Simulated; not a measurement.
**Two structures, one formula**

Two relaxed structures of C2H5BS, singlet (PBE0-D4/def2-TZVP; forces vanish, vibrations not checked).

A:

```
9
angstrom
C -0.0396 1.1404 -0.0325
C 0.1784 -0.2969 -0.4227
B 0.0898 -1.4688 0.5595
S -1.3234 -1.4253 -0.4520
H 0.9262 1.6101 0.1796
H -0.6585 1.2224 0.8627
H -0.5202 1.7097 -0.8320
H 0.7782 -0.4236 -1.3225
H 0.5691 -2.0680 1.4599
```

B:

C1  (0.646, 1.113, -0.157)
C2  (0.004, 0.095, -0.738)
B3  (-0.595, -1.044, 0.103)
S4  (-1.441, -2.381, -0.723)
H5  (0.758, 1.159, 0.922)
H6  (-1.776, -3.100, 0.359)
H7  (1.081, 1.932, -0.723)
H8  (-0.079, 0.098, -1.824)
H9  (-0.504, -1.048, 1.294)
(Å)

Program: an electronic-structure code. Basis: def2-TZVPP. Cores are frozen in the correlated methods. B3LYP uses VWN-RPA correlation.

Question: Which structure is lower at CCSD(T), and by how much? (An estimate is asked for; the value comes from the calculation.)

Answer: Computed: B, by 0.384 eV (electronic energy, against the other). By their contacts, A is C₂H₅BS ([CH3][CH]1[BH][S]1) and B is C₂H₅BS ([CH2][CH][BH][SH]).

All methods give the same order:

| method | E(B) − E(A) (eV) |
| --- | --- |
| PBE-D4 | -0.243 |
| r2SCAN-D4 | -0.275 |
| PBE0-D4 | -0.235 |
| B3LYP-D4 | -0.454 |
| wB97M-V | -0.338 |
| HF | -0.675 |
| MP2 | -0.245 |
| CCSD | -0.422 |
| CCSD(T) | -0.384 |

T1 diagnostic: at most 0.016.

Labels in which every atom is bracketed show which atoms are joined, not bond orders.

For scale, one of the runs: CCSD(T)/def2-TZVPP, 205 basis functions, launched by `dft run in.yaml --threads 2 --pin off --events-out ev --progress --plain --max-ram 4352MiB`. Time: 48 s of wall clock on 2 CPU threads of an AMD EPYC 7B13; the host was shared. Peak host memory: 2.6 GiB.
